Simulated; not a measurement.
Program: an electronic-structure code.

Input:

```yaml
crystal:
  periodic: [false, false, false]
  atoms:
    - { symbol: Si, position_ang: [0.089062, -0.045147, 0.02636] }
    - { symbol: O, position_ang: [0.188607, -0.28858, 1.732581] }
    - { symbol: C, position_ang: [-1.145781, -0.32737, 2.322418] }
    - { symbol: H, position_ang: [-1.78536, -1.146888, 1.923507] }
    - { symbol: H, position_ang: [-1.023628, -0.50052, 3.409296] }
    - { symbol: H, position_ang: [-1.71211, 0.624427, 2.197196] }
    - { symbol: H, position_ang: [1.487761, 0.019975, -0.370641] }
    - { symbol: Si, position_ang: [-1.073145, 1.818524, -0.588496] }
    - { symbol: H, position_ang: [-2.50292, 1.604755, -0.54476] }
    - { symbol: H, position_ang: [-0.764793, 2.930003, 0.284427] }
    - { symbol: H, position_ang: [-0.728105, 2.21003, -1.937607] }
    - { symbol: F, position_ang: [-0.588186, -1.400607, -0.618681] }
basis:
  gaussian: { orbitals: STO-3G }
hamiltonian:
  xc: r2scan
  dispersion: d4
md:
  timestep: 3.0
  n_steps: 25
  ensemble: nve
  temperature: 1000.0
  initial_velocities: maxwell_boltzmann
  seed: 275850
  friction: 0.01
```

Command:

```bash
$ dft run input.yaml --threads 1 --pin off --max-ram 2048MiB --backend cpu --events-out ev --progress --plain --runs-dir out
```

Does this input run?

The input was rejected before any iteration.

```
Error: invalid value for `md.friction`: only applies to ensemble: nvt_langevin or npt_langevin — drop it or switch ensemble
```

The r2SCAN-D4/STO-3G dynamics run behind this (12 atoms in its input) lasted 0.02 s of wall time on one thread of AMD EPYC 9R45 (Zen 5). The host was shared with other jobs. The program was a development build.
